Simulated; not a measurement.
Results of a calculation; reference values are marked as such.
Species: the technetium ion Tc3+. Configuration: [Kr] 4d3 5p1 (not the ground configuration).

Level of theory: Dirac Kohn-Sham, PBEsol, spin-unpolarised, spherical densities, point nucleus; open shells fill j = l - 1/2 first (a radial shooting solver on a logarithmic mesh with Libxc functionals).

Energy parts (eV):
part                       energy
total                 -116508.350
kinetic                121023.221
electron-nucleus      -280169.688
Hartree                 46039.814
exchange-correlation    -3401.697

Orbitals (lengths in bohr, moments of r in powers of bohr; <r^-3> diverges for s and p1/2; r(max) is where P^2 peaks):
orbital	occ.	eigenvalue (eV)	r(max)	<r^4>	<1/r>	<r^-3>	small-component weight
1s1/2	2	-20882.60	0.02229	6.529e-06	44.69	-	2.46e-02
2s1/2	2	-3011.098	0.1263	0.001197	10.20	-	5.07e-03
2p1/2	2	-2779.947	0.09816	0.0007919	10.18	-	5.08e-03
2p3/2	4	-2661.814	0.1021	0.0008915	9.665	2592	4.90e-03
3s1/2	2	-554.8859	0.3726	0.06047	3.506	-	1.37e-03
3p1/2	2	-466.0938	0.3595	0.06196	3.408	-	1.31e-03
3p3/2	4	-446.3189	0.3690	0.06833	3.284	439.8	1.27e-03
3d3/2	4	-289.1620	0.3096	0.06879	3.103	65.02	1.15e-03
3d5/2	6	-285.3571	0.3123	0.07099	3.071	61.83	1.14e-03
4s1/2	2	-109.0990	0.9452	2.273	1.314	-	3.29e-04
4p1/2	2	-82.7020	0.9988	3.240	1.202	-	2.83e-04
4p3/2	4	-79.6021	1.022	3.560	1.167	69.18	2.73e-04
4d3/2	3	-39.7820	1.208	10.72	0.9027	6.583	1.74e-04
4d5/2	0	-39.4053	1.217	11.04	0.8949	6.243	1.71e-04
5s1/2	0	-30.1123	2.327	74.41	0.5151	-	7.16e-05
5p1/2	1	-23.6965	2.643	126.1	0.4499	-	5.71e-05
5p3/2	0	-23.2064	2.697	135.4	0.4406	11.01	5.54e-05
4f5/2	0	-11.5464	3.130	391.1	0.3379	0.09515	2.60e-05
4f7/2	0	-11.5437	3.132	391.7	0.3377	0.09474	2.59e-05

The highest occupied level is 5p1/2 at -23.696 eV. The configuration is held as typed, so some empty levels lie below it. The density falls to 0.001 e/bohr^3 at r = 3.96 bohr. Summed over all electrons, <r^2> = 31.98 bohr^2, which gives a Langevin (diamagnetic) susceptibility term of -25.3 x 10^-6 cm^3/mol.

Time and hardware: the calculation behind this took 0.18 s on one thread of Arm Neoverse N1. The host was shared with other jobs, which can slow a run.
